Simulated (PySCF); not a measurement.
C₂H₉BS, charge -1, doublet, at the geometry of the source list (a state made from the parent by changing its charge; the spin is typed, not shown lowest) (in this run its highest filled SCF level lies above zero, so its values depend strongly on the basis, on diffuse functions most of all); DF-MN15/def2-SVP run with PySCF.

PySCF was given this input:
```python
from pyscf import gto, scf, dft

mol = gto.Mole()
mol.atom = '''
    B     1.347300    0.346400    1.036100
    H     1.996000   -0.598900    1.339400
    H     1.673400    0.859200    0.013600
    H     1.162400    1.104200    1.928700
    C    -0.105900   -1.393400   -0.817700
    S    -0.439800   -0.406200    0.674000
    C    -1.266400    1.007500   -0.120200
    H     0.463000   -0.798500   -1.525900
    H    -1.044800   -1.725200   -1.249300
    H     0.483100   -2.249000   -0.504200
    H    -0.617800    1.422700   -0.885800
    H    -1.438400    1.748800    0.653300
    H    -2.212000    0.682500   -0.542000
'''
mol.basis = 'def2-svp'
mol.charge = -1
mol.spin = 1
mol.verbose = 4
mol.build()

mf = dft.UKS(mol)
mf.xc = 'mn15'
mf.grids.prune = None
mf = mf.density_fit(auxbasis='def2-universal-jkfit')
mf.kernel()
```

**Question.** Predict the main parts of the log of this PySCF run.

**Answer.** 
```
PySCF version 2.14.0

[INPUT] verbose = 4
[INPUT] num. atoms = 13
[INPUT] num. electrons = 43
[INPUT] charge = -1
[INPUT] spin (= nelec alpha-beta = 2S) = 1
[INPUT] symmetry False subgroup None
[INPUT] Mole.unit = angstrom
[INPUT] Symbol           X                Y                Z      unit          X                Y                Z       unit  Magmom
[INPUT]  1 B      1.347300000000   0.346400000000   1.036100000000 AA    2.546028007627   0.654601129549   1.957945237662 Bohr   0.0
[INPUT]  2 H      1.996000000000  -0.598900000000   1.339400000000 AA    3.771893344632  -1.131756976002   2.531099171242 Bohr   0.0
[INPUT]  3 H      1.673400000000   0.859200000000   0.013600000000 AA    3.162267696847   1.623652686226   0.025700275294 Bohr   0.0
[INPUT]  4 H      1.162400000000   1.104200000000   1.928700000000 AA    2.196617647194   2.086635586745   3.644714776449 Bohr   0.0
[INPUT]  5 C     -0.105900000000  -1.393400000000  -0.817700000000 AA   -0.200121996591  -2.633144381969  -1.545229052057 Bohr   0.0
[INPUT]  6 S     -0.439800000000  -0.406200000000   0.674000000000 AA   -0.831101549584  -0.767606751798   1.273675407957 Bohr   0.0
[INPUT]  7 C     -1.266400000000   1.007500000000  -0.120200000000 AA   -2.393149164149   1.903899070499  -0.227145080173 Bohr   0.0
[INPUT]  8 H      0.463000000000  -0.798500000000  -1.525900000000 AA    0.874943195674  -1.508946310465  -2.883533093474 Bohr   0.0
[INPUT]  9 H     -1.044800000000  -1.725200000000  -1.249300000000 AA   -1.974385854946  -3.260155510100  -2.360834847419 Bohr   0.0
[INPUT] 10 H      0.483100000000  -2.249000000000  -0.504200000000 AA    0.912926690777  -4.249994054147  -0.952799912006 Bohr   0.0
[INPUT] 11 H     -0.617800000000   1.422700000000  -0.885800000000 AA   -1.167472799756   2.688513357419  -1.673919401140 Bohr   0.0
[INPUT] 12 H     -1.438400000000   1.748800000000   0.653300000000 AA   -2.718182057574   3.304753046639   1.234558077178 Bohr   0.0
[INPUT] 13 H     -2.212000000000   0.682500000000  -0.542000000000 AA   -4.180074187538   1.289738080016  -1.024231559514 Bohr   0.0

nuclear repulsion = 173.778849653928
number of shells = 53
number of NR pGTOs = 171
number of NR cGTOs = 105
basis = def2-svp
ecp = {}

******** <class 'pyscf.df.df_jk.DFUKS'> ********
method = DFUKS
initial guess = minao
damping factor = 0
level_shift factor = 0
DIIS = <class 'pyscf.scf.diis.CDIIS'>
diis_start_cycle = 1
diis_space = 8
diis_damp = 0
SCF conv_tol = 1e-09
SCF conv_tol_grad = None
SCF max_cycles = 50
direct_scf = False
number electrons alpha = 22  beta = 21
XC library pyscf.dft.libxc version 7.1.2
    S. Lehtola, C. Steigemann, M. J. T. Oliveira, and M. A. L. Marques,  SoftwareX 7, 1–5 (2018)
XC functionals = mn15
    H. S. Yu, X. He, S. L. Li, and D. G. Truhlar,  Chem. Sci. 7, 5032–5051 (2016)
    H. S. Yu, X. He, S. L. Li, and D. G. Truhlar,  Chem. Sci. 7, 5032–5051 (2016)
radial grids:
    Treutler-Ahlrichs [JCP 102, 346 (1995); DOI:10.1063/1.469408] (M4) radial grids

becke partition: Becke, JCP 88, 2547 (1988); DOI:10.1063/1.454033
pruning grids: None
grids dens level: 3
symmetrized grids: False
atomic radii adjust function: <function treutler_atomic_radii_adjust>
small_rho_cutoff = 0
Set gradient conv threshold to 3.16228e-05
tot grids = 238576
******** <class 'pyscf.df.df.DF'> ********
auxbasis = def2-universal-jkfit
init E= -504.272068375633

cycle= 1 E= -503.960409587276  delta_E= 0.312  |g|= 0.293  |ddm|= 4.13
cycle= 2 E= -503.981862961367  delta_E= -0.0215  |g|= 0.278  |ddm|= 5.07
cycle= 3 E= -504.03015668657  delta_E= -0.0483  |g|= 0.0261  |ddm|= 2.19
cycle= 4 E= -504.030587745299  delta_E= -0.000431  |g|= 0.0143  |ddm|= 0.369
cycle= 5 E= -504.030720133038  delta_E= -0.000132  |g|= 0.00313  |ddm|= 0.079
cycle= 6 E= -504.030734615084  delta_E= -1.45e-05  |g|= 0.0015  |ddm|= 0.0796
cycle= 7 E= -504.030739843946  delta_E= -5.23e-06  |g|= 0.000676  |ddm|= 0.0531
cycle= 8 E= -504.03074167132  delta_E= -1.83e-06  |g|= 0.000353  |ddm|= 0.0394
cycle= 9 E= -504.030742216798  delta_E= -5.45e-07  |g|= 0.000214  |ddm|= 0.0234
cycle= 10 E= -504.030742429806  delta_E= -2.13e-07  |g|= 0.000108  |ddm|= 0.0122
cycle= 11 E= -504.030742650275  delta_E= -2.2e-07  |g|= 0.000104  |ddm|= 0.0147
cycle= 12 E= -504.03074285361  delta_E= -2.03e-07  |g|= 0.000101  |ddm|= 0.0139
cycle= 13 E= -504.03074367721  delta_E= -8.24e-07  |g|= 9.37e-05  |ddm|= 0.0599
cycle= 14 E= -504.030745631179  delta_E= -1.95e-06  |g|= 9.75e-05  |ddm|= 0.178
cycle= 15 E= -504.030746806584  delta_E= -1.18e-06  |g|= 0.000123  |ddm|= 0.172
cycle= 16 E= -504.03074680707  delta_E= -4.87e-10  |g|= 0.00013  |ddm|= 0.000327
cycle= 17 E= -504.030747016614  delta_E= -2.1e-07  |g|= 0.000117  |ddm|= 0.0492
cycle= 18 E= -504.030747200579  delta_E= -1.84e-07  |g|= 5.11e-05  |ddm|= 0.0593
cycle= 19 E= -504.030747305335  delta_E= -1.05e-07  |g|= 9.65e-06  |ddm|= 0.0788
cycle= 20 E= -504.030747307301  delta_E= -1.97e-09  |g|= 5.74e-06  |ddm|= 0.00737
cycle= 21 E= -504.030747307689  delta_E= -3.88e-10  |g|= 2.57e-06  |ddm|= 0.00502
Extra cycle  E= -504.030747307717  delta_E= -2.83e-11  |g|= 1.66e-06  |ddm|= 9.6e-05
converged SCF energy = -504.030747307717  <S^2> = 0.75188472  2S+1 = 2.0018838
```
